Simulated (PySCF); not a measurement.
All of these have the formula C6H11N. Computed with TDDFT CAM-B3LYP/def2-SVPD, vertical, gas phase, core orbitals frozen in the response in PySCF. Geometries: GFN2-xTB; one conformer of each isolated species. Triplets are in the Tamm–Dancoff approximation.

Question: Rank by computed lowest singlet excitation energy, lowest first.
A. `C1CC(N2CC2)C1`
B. `CCCCC1=NC1`
C. `CCC1=CCNC1`
D. `[H]/N=C(/C=C)CCC`
E. `C(/CC)=N\CC=C`

Answer: D (4.68 eV), E (5.22 eV), B (5.35 eV), C (6.06 eV), A (6.82 eV).

| SMILES | S1 (eV) | LUMO (eV) | first f ≥ 0.01 (nm) | gap (eV) | α (au) | T1 (eV) | S1 mainly |
| --- | --- | --- | --- | --- | --- | --- | --- |
| [H]/N=C(/C=C)CCC | 4.68 | -0.05 | 198 | 8.75 | 80.3 | 3.64 | H→L (88%) |
| C=CC/N=C/CC | 5.22 | 0.96 | 175 | 9.57 | 83.2 | 4.45 | H→L (82%) |
| CCCCC1=NC1 | 5.35 | 1.02 | 175 | 9.89 | 75.5 | 4.65 | H→L (78%) |
| CCC1=CCNC1 | 6.06 | 1.29 | 199 | 9.12 | 76.9 | 4.35 | H→L (50%) |
| C1CC(N2CC2)C1 | 6.82 | 1.57 | 182 | 9.63 | 74.9 | 6.61 | H→L (81%) |

H and L stand for HOMO and LUMO.

Timing: 5 timed runs behind this (TDDFT CAM-B3LYP/def2-SVPD; inputs of 18 atoms) took 47 s to 1.9 min of wall time each (median 74 s), on one thread of various Arm Neoverse and Intel Xeon processors (where recorded). Some hosts were shared with other jobs, which can slow a run.
